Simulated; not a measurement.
All-electron atom: Te III in [Kr] 4d10 5s2 5p2.

Method: scalar-relativistic Kohn-Sham, r2SCAN, spin-unpolarised, spherical densities, finite nucleus; meta-GGA in the generalised Kohn-Sham scheme; Fermi nuclear charge, rms radius 4.7423 fm; computed with a radial shooting solver on a logarithmic mesh with Libxc functionals.

Energy parts (Ry):
part                        energy
total                 -13588.30698
kinetic                14237.20587
electron-nucleus      -32798.03049
Hartree                 5323.54528
exchange-correlation    -351.02764

Orbitals (lengths in bohr, moments of r in powers of bohr; r(max) is where P^2 peaks):
| orbital | occ. | eigenvalue (Ry) | r(max) | <r^4> | <r^2> |
|---|---|---|---|---|---|
| 1s | 2 | -2330.229 | 0.01794 | 2.877e-06 | 0.001049 |
| 2s | 2 | -359.7798 | 0.1013 | 0.0004929 | 0.01693 |
| 2p | 6 | -322.8942 | 0.08125 | 0.0003563 | 0.01340 |
| 3s | 2 | -73.23673 | 0.2922 | 0.02125 | 0.1181 |
| 3p | 6 | -61.16472 | 0.2860 | 0.02244 | 0.1186 |
| 3d | 10 | -42.94364 | 0.2383 | 0.01996 | 0.1043 |
| 4s | 2 | -13.82226 | 0.7018 | 0.6473 | 0.6624 |
| 4p | 6 | -10.06347 | 0.7383 | 0.9047 | 0.7690 |
| 4d | 10 | -4.56330 | 0.8100 | 2.103 | 1.098 |
| 5s | 2 | -2.43787 | 1.764 | 29.47 | 4.455 |
| 5p | 2 | -1.64685 | 2.042 | 56.96 | 6.138 |

The highest occupied level is 5p at -22.407 eV. For comparison, the ionisation energy in NIST's Atomic Spectra Database is 27.84 eV (measured). In exact Kohn-Sham theory the highest level is minus the ionisation energy, but local and semilocal functionals leave it too shallow, through self-interaction and a potential that decays too fast; potentials with the right tail come closer. Summed over all electrons, <r^2> = 40.21 bohr^2, which gives a Langevin (diamagnetic) susceptibility term of -31.9 x 10^-6 cm^3/mol.

Beside tabulated values, note that spin-unpolarised runs miss the spin-polarisation part of the exchange energy of open shells.

Timing: the run behind this took 0.1 s of wall time on one thread (processor not recorded).
